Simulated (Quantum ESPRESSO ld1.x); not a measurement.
All-electron atom: the californium ion Cf97+ in 1s1.

Calculated with ld1.x of Quantum ESPRESSO 7.5: scalar-relativistic Kohn-Sham, revPBE, spin-unpolarised, spherical densities, point nucleus; without spin polarisation the odd electron is poorly described.

Energy parts (eV):
total: -153679.0
kinetic: 219883.9
electron-nucleus: -373704.3
Hartree: 1072.7
exchange-correlation: -931.4

Orbitals (lengths in bohr, moments of r in powers of bohr; <r^-3> diverges for s and p1/2; r(max) is where P^2 peaks; r(90%) holds 90 % of the orbital's charge):
| orbital | occ. | eigenvalue (eV) | <r^-3> | r(max) | r(90%) | <1/r> |
|---|---|---|---|---|---|---|
| 1s | 1 | -152826 | - | 0.007134 | 0.0228 | 140.1 |

The highest occupied level is 1s at -152826 eV. The density falls to 0.001 e/bohr^3 at r = 0.09 bohr. Summed over all electrons, <r^2> = 0.0002127 bohr^2, which gives a Langevin (diamagnetic) susceptibility term of -0.000168 x 10^-6 cm^3/mol. For comparison, the ionisation energy in NIST's Atomic Spectra Database is 153124 eV (theoretical). In exact Kohn-Sham theory the highest level is minus the ionisation energy, but local and semilocal functionals leave it too shallow, through self-interaction and a potential that decays too fast; potentials with the right tail come closer.

Run on one thread of a shared host, so times are rough (Intel(R) Xeon(R) Processor @ 2.60GHz): 0.4 s of CPU time, 0.6 s wall, 13 iterations on 2149 mesh points.

Beside tabulated values, note that scalar-relativistic runs lack spin-orbit coupling.
